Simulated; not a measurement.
A geometry optimisation was started from the structure below. Cl2H2O2Si2 (intended: SMILES Cl[Si]1(Cl)O[SiH2]O1), flat 2D drawing taken as the geometry.

```xyz
8

Cl     2.5398     1.3027     0.0000
Si     1.2371     0.0000     0.0000
Cl     2.5398    -1.3027     0.0000
O     -0.0657    -1.3027     0.0000
Si    -1.3684     0.0000     0.0000
O     -0.0657     1.3027     0.0000
H     -2.4084    -1.0400     0.0000
H     -2.4084     1.0400     0.0000
```
Charge 0, spin multiplicity 1.

The numbers are results of PBE0/def2-TZVP, restricted, not measurements.

After 7 energy evaluations the energy has fallen by 64.7 kcal/mol and the intended bonds are there. The end point (C2v): saddle of order 2, 767i, 180i cm⁻¹. The lowest imaginary mode moves mainly H7, H8. The symmetry of the start probably held the run here.
Pushed off the saddle, the structure relaxes by a further 95.8 kcal/mol and now the bonds are those of the previous point (now against before: Cl–Si 2.02 against 2.07 Å; sorted bond angles differing by up to 61°). The end point (C2v): minimum.

Final geometry:
```xyz
8

Cl     2.2612     1.4684     0.7255
Si     1.0844     0.0000     0.0000
Cl     2.2612    -1.4684    -0.7255
O     -0.0742    -0.5233     1.0592
Si    -1.2700     0.0000     0.0000
O     -0.0742     0.5233    -1.0592
H     -2.0942    -1.0989    -0.5428
H     -2.0942     1.0989     0.5428
```

Bonds are judged by distance (1.2 times the sum of covalent radii, 1.32 for bridging hydrogen, 1.5 where pieces are held stiffly; atoms across a flat four-ring of two O, N, S or halogen bridges, and doubly bridged s-block atoms, are not joined).
